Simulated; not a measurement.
All-electron atom: Hf V in [Xe] 4f14.

Calculated with a radial shooting solver on a logarithmic mesh with Libxc functionals: Dirac Kohn-Sham, PW91, spin-unpolarised, spherical densities, finite nucleus; Fermi nuclear charge, rms radius 5.347 fm.

Energy parts (Ry):
part                       energy
total                 -30188.7046
kinetic                33756.2446
electron-nucleus      -74963.2331
Hartree                11638.5478
exchange-correlation    -620.2640

Orbitals (lengths in bohr, moments of r in powers of bohr; r(max) is where P^2 peaks):
[
 {"orbital": "1s1/2", "occ.": "2", "eigenvalue (Ry)": "-4793.973", "r(max)": "0.01190", "<r>": "0.01899", "<1/r>": "83.78"},
 {"orbital": "2s1/2", "occ.": "2", "eigenvalue (Ry)": "-821.9047", "r(max)": "0.06826", "<r>": "0.07978", "<1/r>": "20.31"},
 {"orbital": "2p1/2", "occ.": "2", "eigenvalue (Ry)": "-785.3116", "r(max)": "0.05091", "<r>": "0.06612", "<1/r>": "20.28"},
 {"orbital": "2p3/2", "occ.": "4", "eigenvalue (Ry)": "-697.6900", "r(max)": "0.05753", "<r>": "0.07384", "<1/r>": "17.23"},
 {"orbital": "3s1/2", "occ.": "2", "eigenvalue (Ry)": "-189.5893", "r(max)": "0.1924", "<r>": "0.2082", "<1/r>": "7.451"},
 {"orbital": "3p1/2", "occ.": "2", "eigenvalue (Ry)": "-173.3244", "r(max)": "0.1804", "<r>": "0.1981", "<1/r>": "7.368"},
 {"orbital": "3p3/2", "occ.": "4", "eigenvalue (Ry)": "-154.5467", "r(max)": "0.1940", "<r>": "0.2124", "<1/r>": "6.581"},
 {"orbital": "3d3/2", "occ.": "4", "eigenvalue (Ry)": "-126.9452", "r(max)": "0.1524", "<r>": "0.1863", "<1/r>": "6.472"},
 {"orbital": "3d5/2", "occ.": "6", "eigenvalue (Ry)": "-122.8493", "r(max)": "0.1562", "<r>": "0.1907", "<1/r>": "6.284"},
 {"orbital": "4s1/2", "occ.": "2", "eigenvalue (Ry)": "-40.60257", "r(max)": "0.4378", "<r>": "0.4682", "<1/r>": "3.123"},
 {"orbital": "4p1/2", "occ.": "2", "eigenvalue (Ry)": "-33.93241", "r(max)": "0.4383", "<r>": "0.4746", "<1/r>": "3.013"},
 {"orbital": "4p3/2", "occ.": "4", "eigenvalue (Ry)": "-29.63561", "r(max)": "0.4673", "<r>": "0.5076", "<1/r>": "2.739"},
 {"orbital": "4d3/2", "occ.": "4", "eigenvalue (Ry)": "-18.65800", "r(max)": "0.4659", "<r>": "0.5286", "<1/r>": "2.519"},
 {"orbital": "4d5/2", "occ.": "6", "eigenvalue (Ry)": "-17.87134", "r(max)": "0.4752", "<r>": "0.5402", "<1/r>": "2.453"},
 {"orbital": "5s1/2", "occ.": "2", "eigenvalue (Ry)": "-7.91961", "r(max)": "1.014", "<r>": "1.125", "<1/r>": "1.192"},
 {"orbital": "5p1/2", "occ.": "2", "eigenvalue (Ry)": "-5.99932", "r(max)": "1.093", "<r>": "1.239", "<1/r>": "1.068"},
 {"orbital": "5p3/2", "occ.": "4", "eigenvalue (Ry)": "-5.39718", "r(max)": "1.176", "<r>": "1.334", "<1/r>": "0.9779"},
 {"orbital": "4f5/2", "occ.": "6", "eigenvalue (Ry)": "-4.32968", "r(max)": "0.4519", "<r>": "0.6635", "<1/r>": "1.941"},
 {"orbital": "4f7/2", "occ.": "8", "eigenvalue (Ry)": "-4.20066", "r(max)": "0.4572", "<r>": "0.6750", "<1/r>": "1.912"}
]

The highest occupied level is 4f7/2 at -57.153 eV. The density falls to 0.001 e/bohr^3 at r = 2.89 bohr. The electron density at the nucleus is 1.209e+06 e/bohr^3. For comparison, the ionisation energy in NIST's Atomic Spectra Database is 68.37 eV (semi-empirical). In exact Kohn-Sham theory the highest level is minus the ionisation energy, but local and semilocal functionals leave it too shallow, through self-interaction and a potential that decays too fast; potentials with the right tail come closer. Summed over all electrons, <r^2> = 28.77 bohr^2, which gives a Langevin (diamagnetic) susceptibility term of -22.8 x 10^-6 cm^3/mol.

Timing: the run behind this took 0.14 s (wall time) on one thread (processor not recorded).
